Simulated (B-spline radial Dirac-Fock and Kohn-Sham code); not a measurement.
Dipole and non-dipole photoemission parameters of Fl 4p1/2

System: the Fl atom, configuration 1s2 2s2 2p6 3s2 3p6 3d10 4s2 4p6 4d10 4f14 5s2 5p6 5d10 5f14 6s2 6p6 6d10 7s2 7p2 (predicted ground configuration); threshold 3002.8 eV (orbital energy of the model). The computed values come from a radial B-spline solver: Dirac-Hartree-Slater photoionisation with a Latter tail; cross sections with all multipoles, angular parameters from the dipole term and its interference with E2.

For linearly polarised light dσ/dΩ = σ/(4π) [1 + β P₂(cos θ) + (δ + γ cos²θ) sin θ cos φ], with θ from the polarisation vector and φ the angle between the beam and the projection of the electron momentum on the plane normal to the polarisation.

```tsv
hν (eV)	σ (kb)	β	γ	δ
3610	5.27	0.113	0.850	0.221
4040	5.14	0.524	1.472	0.077
4680	4.94	0.912	1.610	-0.010
6000	?	?	?	?
7000	3.82	1.446	0.868	-0.056
9251.7	2.84	1.589	0.364	-0.049
12100	2.03	1.651	0.104	-0.039
```

Q: Give the values at 6000 eV.

A: σ = 4.34 kb, β = 1.306, γ = 1.206, δ = -0.053.
